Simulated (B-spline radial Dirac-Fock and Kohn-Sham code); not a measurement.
Form factor and incoherent scattering function of Rn⁷⁰⁺

System: radon as Rn⁷⁰⁺ in the configuration [Ne] 3s2 3p4.

These are calculated numbers from a B-spline atomic structure program; the model is configuration-average Dirac-Fock orbitals. f₀ is the Fourier transform of the spherical electron density, S the Waller-Hartree incoherent function, and s = sin θ/λ. The electron scattering factor follows from the Mott-Bethe formula f_e = 0.023934 Å⁻¹·(Z − f₀)/s².

```csv
s (Å⁻¹),f₀,S,f_e (Å)
0,16.000,0.000,–
0.05,15.996,0.004,670.186
0.1,15.986,0.017,167.572
0.15,15.968,0.038,74.495
0.2,15.943,0.068,41.918
0.25,15.912,0.106,26.840
0.3,15.873,0.152,18.649
0.35,15.828,0.206,13.710
0.4,15.775,0.267,10.505
0.45,15.717,0.337,8.307
0.5,15.651,0.413,6.735
0.6,15.502,0.587,4.687
0.7,15.329,0.787,3.452
0.8,15.134,1.010,2.650
0.9,14.917,1.253,2.100
1,14.682,1.514,1.707
1.1,14.430,1.789,1.416
1.2,14.162,2.075,1.194
1.4,13.591,2.671,0.884
1.6,12.983,3.281,0.683
1.8,12.357,3.886,0.544
2,11.727,4.473,0.444
2.5,10.213,5.809,0.290
3,8.894,6.923,0.205
3.5,7.826,7.838,0.153
4,6.995,8.602,0.118
5,5.831,9.840,0.077
6,4.983,10.850,0.054
```

f₀ starts at the number of electrons, 16, and has fallen to half at s ≈ 3.42 Å⁻¹. The sum of ⟨r²⟩ over the electrons is 0.1928 bohr². For an ion f_e diverges as s goes to zero, because of the net charge.
